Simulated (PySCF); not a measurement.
Isomers of C4H10O3, one GFN2-xTB conformer each. Single-point energies are computed at PBE0/pcSseg-1 (PySCF, gas phase, no added dispersion term), electronic only.

Question: Rank them by PBE0/pcSseg-1 energy, lowest first (kcal/mol).
A. `[CH3:1][O:2][CH:3]([O:4][CH3:5])[O:6][CH3:7]` with C1–O2–C3–O4 -67°, O2–C3–O4–C5 -65°, O2–C3–O6–C7 -65°
B. `[CH3:1][O:2][CH:3]([CH2:4][OH:5])[O:6][CH3:7]` with C1–O2–C3–C4 -175°, O2–C3–C4–O5 -70°, C3–C4–O5–H 43°, O2–C3–O6–C7 -176°

Answer: A (0.0), B (2.1).

As drawn, the higher has an O–H bond, which the lower lacks. Neighbours under 2.5 kcal/mol apart (COC(OC)OC and COC(CO)OC) can change places with a better method, another conformer or zero-point energy. GFN2-xTB itself gives, in the same order: 0.0, 8.5. Both levels put the same isomer lowest.

Question: Which frontier levels, dipoles and rotational constants go with these structures?

Answer: 
```tsv
SMILES	HOMO (eV, PBE0/pcSseg-1)	LUMO (eV)	dipole (D)	A, B, C (MHz)
COC(OC)OC	-7.75	1.63	1.31	3087, 2466, 1569
COC(CO)OC	-7.35	1.46	2.48	3081, 2302, 1525
```

Time and hardware: of two timed runs behind this (PBE0/pcSseg-1 NMR shielding; inputs of 17 atoms), the shorter took 17 s of wall time and the longer 53 s, on one thread of Intel Xeon Platinum 8259CL (where recorded). Some hosts were shared with other jobs.
